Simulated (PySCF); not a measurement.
The PySCF input:
```python
from pyscf import gto, scf, dft

mol = gto.Mole()
mol.atom = '''
    Se    0.00175924    0.00073057    0.27580486
    F     0.73333040    1.01348604   -0.79647137
    F     1.48398562   -1.07701007    0.26150674
    F    -0.74339671   -1.01766635   -0.78167169
    F    -1.48056534    1.07843043    0.27470686
'''
mol.basis = 'sto-3g'
mol.charge = 1
mol.spin = 1
mol.verbose = 4
mol.build()

mf = dft.UKS(mol)
mf.xc = 'camb3lyp'
mf.grids.atom_grid = (99, 590)
mf.grids.prune = None
mf.kernel()
```

What is the computed total energy (CAMB3LYP/STO-3G run with PySCF)?

-2767.8591 Eh

Give the <S^2> at the level CAMB3LYP/STO-3G.

0.794

Estimate the nuclear repulsion energy that CAMB3LYP/STO-3G returns for this input.

471.8682 Eh

Predict the Mulliken (on the basis functions themselves) charges in atom order from CAMB3LYP/STO-3G.

Se1 1.20, F2 -0.09, F3 -0.01, F4 -0.09, F5 -0.01

These values belong to the state on which the SCF converged, which isn't shown to be the lowest.
